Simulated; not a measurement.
Consider the ligand exchange at a B–N bond: `BN=CO` + `N[SiH3]` → `BN[SiH3]` + `N=CO`.

Program: an electronic-structure code. Geometries: PBE0-D4/def2-TZVP. ΔE: electronic, gas phase. CCSD(T)/CBS adds triple-zeta CCSD(T) − MP2 to the extrapolated MP2 energy (def2 sets, frozen cores). This one scheme is used for every species. Each species was taken in one conformer, which may not be the lowest.

```csv
species,CCSD(T)/CBS(def2) energy (Eh)
`BN=CO`,-195.12883
`N[SiH3]`,-346.80422
`BN[SiH3]`,-372.22946
`N=CO`,-169.71775
```

Task: Work out ΔE.

Result: ΔE = (-372.22946) + (-169.71775) − (-195.12883) − (-346.80422) = -0.01416 Eh = -37.2 kJ/mol.

Largest T1 diagnostic among the species: 0.015.

From PBE to PBE0 (25 % exact exchange), in def2-TZVPP and without D4, ΔE moves by −5.8 kJ/mol. In def2-TZVPP, CCSD(T) changes the Hartree–Fock value by +3.0 kJ/mol (the triples alone add +0.8 kJ/mol) and MP2 changes it by +5.1 kJ/mol. Leaving LDA and LC-ωPBE aside and taking each functional with its dispersion term where it has one, the values, not all of them listed here, spread over 12.8 kJ/mol, from ωB97X-V to PBE-D4. LDA lies +4.2 kJ/mol from PBE without D4.

Wall times of runs on species here (6 to 9 atoms): PBE0-D4/def2-TZVPP single point (4 runs), 0.6 to 3.5 s each; PBE0-D4/def2-TZVP vibrational analysis (4 runs), 15 s to 2 min each. They ran on 2 to 4 threads of Arm Neoverse N1 or Arm Neoverse V2. The hosts were shared, and the program was a development build.
